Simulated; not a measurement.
Program: an electronic-structure code.

input.yaml

```yaml
crystal:
  periodic: [false, false, false]
  atoms:
    - { symbol: Zr, position_ang: [-0.033709, 0.019419, -0.026524] }
    - { symbol: Cl, position_ang: [-0.042989, 0.077307, 2.352087] }
    - { symbol: "N", position_ang: [1.884748, -0.068455, -0.658024] }
    - { symbol: H, position_ang: [2.351404, -0.808998, -1.192346] }
    - { symbol: H, position_ang: [2.566503, 0.68131, -0.480279] }
    - { symbol: Cl, position_ang: [-1.038479, 1.926745, -1.032932] }
    - { symbol: "N", position_ang: [-0.880867, -1.687454, -0.687334] }
    - { symbol: H, position_ang: [-0.980814, -2.551663, -0.139544] }
    - { symbol: H, position_ang: [-1.383397, -1.807611, -1.576003] }
basis:
  gaussian: { orbitals: def2-SVP }
hamiltonian:
  xc: pbe
  dispersion: d4
md:
  timestep: 4.0
  n_steps: 25
  ensemble: nvt_nose_hoover
  temperature: 300.0
  initial_velocities: maxwell_boltzmann
  seed: 570881
  nose_hoover: { tau: 20.0, chain_length: 1 }
  dt: 0.5
```

Command:

```bash
$ dft run input.yaml --threads 2 --pin off --max-ram 3072MiB --backend cpu --events-out ev --progress --plain --runs-dir out
```

Question: What happens when this is run?

Answer: The program refused the input.

```
Error: YAML parse error: error: line 26 column 3: unknown field `dt`, expected one of timestep, n_steps, ensemble, temperature, temperature_schedule, friction, pressure, stress_2d, fix_cell, beads, quantum_up_to, nose_hoover, initial_velocities, initial_site_velocities, seed, constraints, density_extrapolation, masses
  --> <input>:26:3
   |
24 |   seed: 570881
25 |   nose_hoover: { tau: 20.0, chain_length: 1 }
26 |   dt: 0.5
   |   ^ unknown field `dt`, expected one of timestep, n_steps, ensemble, temperature, temperature_schedule, friction, pressure, stress_2d, fix_cell, beads, quantum_up_to, nose_hoover, initial_velocities, initial_site_velocities, seed, constraints, density_extrapolation, masses
```

Cost: the PBE-D4/def2-SVP dynamics run behind this (9 atoms in its input) lasted 0.02 s of wall time on 2 threads of Arm Neoverse V1. The host was shared, and the program was a development build.
